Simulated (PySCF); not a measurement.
## Spectroscopy problems

PySCF calculation with shieldings: GIAO PBE0/pcSseg-1 and geometry from GFN2-xTB; a single conformation, non-relativistic, isolated molecule, rapidly exchanging positions averaged.

References, each an isolated molecule treated in the same way: 1H (31.72 ppm) and 13C (186.93 ppm) vs TMS. Where no couplings were computed, multiplicities follow the n + 1 count of equivalent neighbours, and m marks all less simple cases (inequivalent or close neighbours, rings, F or P nearby). Acid and N–H amide carbonyl carbons lie up to 10 ppm further downfield in solution (hydrogen bonding). Shifts are as computed. Against solution values, carbons near 30 ppm lie about +3 ppm off and those near 130 ppm about +5 ppm. Of 1211 compounds with measured shifts, 218 miss one by over three times the rms of a fit or turn the order of signals round; such compounds aren't used in these exercises. OH and NH positions are gas-phase values without hydrogen bonding to other molecules.

Question: C3H6N2O2Si. 1H NMR (400 MHz, computed): δ 8.42 (s, 1H), 5.77 (br s, 1H), 4.60 (br s, 1H), 1.76 (s, 1H), 1.07 (br s, 2H). 13C{1H} NMR (computed): δ 169.5 (CH), 98.1 (CH), 88.7 (C). What is it?

Answer: SMILES C#C[Si@@](N)(O)NC=O. Rings plus π bonds: 3 (no ring in the answer). 3 carbon signals for 3 carbons: no two carbons are equivalent. Carbon types of the structure: 1 × C, 2 × CH, leaving 4 H on heteroatoms. δC 169.5: amide carbonyl carbon; lone-pair donation from the attached heteroatom keeps it upfield of a ketone carbonyl. δC 98.1: terminal alkyne carbon; the triple bond shields along its axis, which puts it between sp3 and sp2 carbons. δC 88.7: alkyne carbon; the triple bond shields along its axis, which puts it between sp3 and sp2 carbons. δH 1.76: hydrogen on a terminal alkyne carbon; it lies on the axis of the triple bond, in its shielding cone.

The shifts were computed for this structure.

Question: C6H11NSi2. 1H NMR (500 MHz, computed): δ 7.37 (m, 1H), 7.36 (m, 1H), 6.67 (m, 2H), 6.62 (m, 2H), 5.39 (d, 2H), 4.30 (d, 3H). 13C{1H} NMR (computed): δ 159.6, 155.1, 126.7, 117.8. What is it?

Answer: `[SiH3]/C=C/[SiH2]n1cccc1`. Rings plus π bonds: 4 (1 ring in the answer). 4 carbon signals for 6 carbons: some carbons are equivalent by symmetry or fast rotation. Carbon types of the structure: 6 × CH, leaving 5 H on heteroatoms. δC 159.6, 155.1: alkene CH; as expected for a trigonal carbon in a double bond. δC 126.7: aromatic CH next to a ring nitrogen. δC 117.8: aromatic CH. δH 6.67: hydrogen on an aromatic CH next to a ring nitrogen; it sits in the deshielding region of the aromatic ring current.

The data come from this structure; uniqueness wasn't tested.

Time and hardware: of two timed runs behind this (PBE0/pcSseg-1 NMR shielding; inputs of 14 to 20 atoms), the shorter took 44 s of wall time and the longer 79 s, on one thread of Arm Neoverse N1 or Intel Xeon at 2.7 GHz. The hosts were shared with other jobs, which can slow a run.
